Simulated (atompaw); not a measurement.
# Scattering properties, PAW (atompaw) potential for thorium (Th)

atompaw 4.2.0.5 input, output lines left out:

```
Th 90
GGA-PBE scalarrelativistic loggrid 2001 logderivrange -6 5 276
7 7 6 5 0 0
7 0 0
7 1 0
6 2 2
5 3 0
0 0 0
c
c
c
c
c
v
v
c
c
c
c
v
v
c
c
c
v
c
v
3
3.00 2.50 2.80 2.95
n
n
y
0.1
n
y
0.35
n
custom polynom2 7 10 vanderbiltortho sinc
bessel
2.14
3.00
2.40
3.00
3.00
3.00
3.00
2.20
```

The phase is arctan(r·u′/u) with u = r·R(r), unwrapped; energies in Ry, scanned from -6 to 5 Ry. A pole is an energy at which the radial function vanishes at the test radius. The pseudo phase is shifted by a multiple of π to meet the all-electron one at the reference energy, and phase errors are pseudo minus all-electron; the curves can meet again beyond the range given. Levels narrower than the energy grid can be missing from the lists of poles.

```csv
channel,radius (bohr),reference energy (Ry),"poles, all-electron","poles, pseudo",unbroken range about the reference energy with phases within 0.05 rad,phase error 1 Ry above the reference energy (rad)
s,3.02,-1.10,"-4.25, 1.69","-4.25, 1.39",below 2.1,-0.012
p,3.02,-0.75,"-2.39, 3.47","-2.38, 4.55",below 0.2,+0.046
d,3.02,-1.09,-0.09,-0.09,below 2.2,+0.000
f,3.02,-1.22,"-1.08, 3.01","-1.08, 3.95",below 2.5,+0.003
```

Phases in the p channel:

```csv
E (Ry),all-electron,pseudo
-6.00,1.406,1.408
-5.76,1.400,1.402
-5.52,1.394,1.396
-5.28,1.387,1.389
-5.04,1.378,1.381
-4.80,1.369,1.371
-4.56,1.357,1.360
-4.32,1.343,1.346
-4.08,1.325,1.327
-3.84,1.299,1.302
-3.60,1.261,1.264
-3.36,1.192,1.196
-3.12,1.024,1.029
-2.88,0.128,0.136
-2.64,-1.315,-1.315
-2.40,-1.564,-1.563
-2.16,-1.655,-1.654
-1.92,-1.709,-1.708
-1.68,-1.751,-1.750
-1.44,-1.790,-1.789
-1.20,-1.830,-1.830
-0.96,-1.878,-1.878
-0.72,-1.939,-1.939
-0.48,-2.024,-2.023
-0.24,-2.154,-2.150
0.00,-2.375,-2.361
0.24,-2.779,-2.734
0.48,-3.388,-3.298
0.72,-3.898,-3.809
0.96,-4.186,-4.116
1.20,-4.347,-4.290
1.44,-4.446,-4.396
1.68,-4.513,-4.468
1.92,-4.561,-4.518
2.16,-4.597,-4.556
2.40,-4.627,-4.586
2.64,-4.651,-4.609
2.88,-4.671,-4.629
3.12,-4.689,-4.646
3.36,-4.706,-4.660
3.60,-4.721,-4.673
3.84,-4.735,-4.684
4.08,-4.749,-4.694
4.32,-4.763,-4.704
4.56,-4.777,-4.713
4.80,-4.792,-4.721
```

Timing: the atompaw run behind this took 13 s on one thread (processor not recorded).
